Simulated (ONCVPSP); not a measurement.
# Logarithmic derivatives: Cm (Z = 96), ONCV

curium, optimised norm-conserving Vanderbilt (ONCV), made with ONCVPSP 4.0.1 (PBEsol, scalar-relativistic). Core [Rn] 5f7, reference 6d1 7s2. Waves: 7s: rc 3.40 bohr, ncon 4, nbas 9, qcut 1.8 1/bohr, 2 projectors, debl 3 Ha; p scattering state at 0.07 Ha: rc 3.40 bohr, ncon 3, nbas 6, qcut 2.3 1/bohr, 2 projectors, debl 2.5 Ha; 6d: rc 2.75 bohr, ncon 4, nbas 7, qcut 4 1/bohr, 1 projector. Local part: polynomial inside 2.65 bohr (lpopt 5, dvloc0 -1 Ha). Core correction: none.

In the p channel the program set the typed energies aside and used 0.050, 2.550 Ha.

The phase is arctan(r·R′/R) of the radial function R(r), unwrapped; energies in Ha, scanned from -2 to 5 Ha. A pole is an energy at which the radial function vanishes at the test radius. The pseudo phase is shifted by a multiple of π to meet the all-electron one at the reference energy, and phase errors are pseudo minus all-electron; the curves can meet again beyond the range given. Levels narrower than the energy grid can be missing from the lists of poles.

```tsv
channel	radius (bohr)	reference energy (Ha)	poles, all-electron	poles, pseudo	unbroken range about the reference energy with phases within 0.05 rad	phase error 1 Ha above the reference energy (rad)
s	3.46	-0.17	0.48, 3.25	0.42, 1.08, 3.22, 4.55	below 0.6	-0.298
p	3.46	0.05	-0.93, 1.16, 4.17	0.93, 1.66, 3.78	-0.6 to 0.8	-0.070
d	2.79	-0.07	0.54, 4.06	0.52, 3.13	below 1.0	-0.035
```

Note: no bound ghost flagged; GHOST(+) flagged for s at 27.6 eV, p at 45.2 eV.

Phases in the s channel:

| E (Ha) | all-electron | pseudo |
| --- | --- | --- |
| -1.98 | 1.395 | 1.379 |
| -1.80 | 1.371 | 1.365 |
| -1.62 | 1.352 | 1.347 |
| -1.44 | 1.329 | 1.325 |
| -1.26 | 1.300 | 1.294 |
| -1.08 | 1.258 | 1.252 |
| -0.90 | 1.194 | 1.187 |
| -0.72 | 1.081 | 1.072 |
| -0.54 | 0.834 | 0.821 |
| -0.36 | 0.132 | 0.120 |
| -0.18 | -0.868 | -0.868 |
| 0.00 | -1.268 | -1.271 |
| 0.18 | -1.432 | -1.441 |
| 0.36 | -1.524 | -1.542 |
| 0.54 | -1.590 | -1.627 |
| 0.72 | -1.647 | -1.746 |
| 0.90 | -1.710 | -2.972 |
| 1.08 | -1.792 | -4.707 |
| 1.26 | -1.937 | -4.881 |
| 1.44 | -2.305 | -5.129 |
| 1.62 | -3.426 | -6.052 |
| 1.80 | -4.187 | -7.260 |
| 1.98 | -4.418 | -7.553 |
| 2.16 | -4.521 | -7.663 |
| 2.34 | -4.580 | -7.723 |
| 2.52 | -4.620 | -7.762 |
| 2.70 | -4.649 | -7.791 |
| 2.88 | -4.673 | -7.814 |
| 3.06 | -4.693 | -7.835 |
| 3.24 | -4.712 | -7.856 |
| 3.42 | -4.730 | -7.879 |
| 3.60 | -4.748 | -7.912 |
| 3.78 | -4.768 | -7.987 |
| 3.96 | -4.791 | -9.213 |
| 4.14 | -4.820 | -10.876 |
| 4.32 | -4.861 | -10.956 |
| 4.50 | -4.926 | -10.989 |
| 4.68 | -5.057 | -11.011 |
| 4.86 | -5.444 | -11.029 |

Run time: the ONCVPSP run behind this took 5.4 s (wall time) on one thread (processor not recorded).
